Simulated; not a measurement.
C2H9BSSi can be A, `BC[SiH2]SC`, or B, `CBC[SiH2]S`.

Program: an electronic-structure code. Geometries: PBE0-D4/def2-TZVP. ΔE: electronic, gas phase. CCSD(T)/CBS is the MP2 limit (def2-TZVPP, def2-QZVPP) plus CCSD(T) − MP2 in def2-TZVPP, frozen cores. DFT in def2-TZVPP. B3LYP here is the variant with VWN-RPA as its local correlation; programs differ in this. Each species was taken in one conformer, which may not be the lowest. Close contacts that the SMILES don't draw, and that count in the energies: S···B 2.10 Å in `BC[SiH2]SC`.

(1) Which isomer does CCSD(T)/CBS put lower? Give the gap. (An estimate is asked.)

(2) Give E(B) − E(A) in kJ/mol with CCSD(T)/def2-SVP, B3LYP-D4, MP2/def2-TZVPP, BLYP-D4, CCSD/def2-TZVPP, B3LYP, CCSD(T)/def2-TZVPP. (Estimate.)

(3) Does the order hold for the free energy at 298.15 K (harmonic terms from PBE0-D4)? (An estimate is asked.)

Largest T1 diagnostic: 0.011.

Answers

(1) The program gave: B, by 63.5 kJ/mol.

(2) Computed: CCSD(T)/def2-SVP -73.8, B3LYP-D4 -70.0, MP2/def2-TZVPP -58.0, BLYP-D4 -64.7, CCSD/def2-TZVPP -73.9, B3LYP -76.6, CCSD(T)/def2-TZVPP -65.5. None reverses the order clearly.

(3) Computed: Yes: G(B) − G(A) = -77.2 kJ/mol, for one conformer each. Modes under 60 cm⁻¹, often nearly free rotors, make the harmonic entropy too high.

From BLYP to BHLYP (50 % exact exchange), in def2-TZVPP and without D4, E(B) − E(A) moves by −10.0 kJ/mol. The D4 term adds +6.6 kJ/mol with B3LYP and +2.8 kJ/mol with PBE0; it sums over pairs of atoms, weighted by their polarisabilities, and B3LYP, whose exchange is more repulsive, gets the larger term.

Wall times of runs on species here (14 atoms): BLYP-D4/def2-TZVPP single point (2 runs), 2.6 to 3.3 s each; B3LYP-D4/def2-TZVPP single point (2 runs), 6.5 to 8.5 s each; PBE0-D4/def2-TZVP relaxation (2 runs), 30 to 69 s each; CCSD(T)/def2-TZVPP single point (2 runs), 7 to 17 min each. They ran on 4 threads of Arm Neoverse V2 or Intel Xeon Platinum 8488C. The hosts were shared, and the program was a development build.
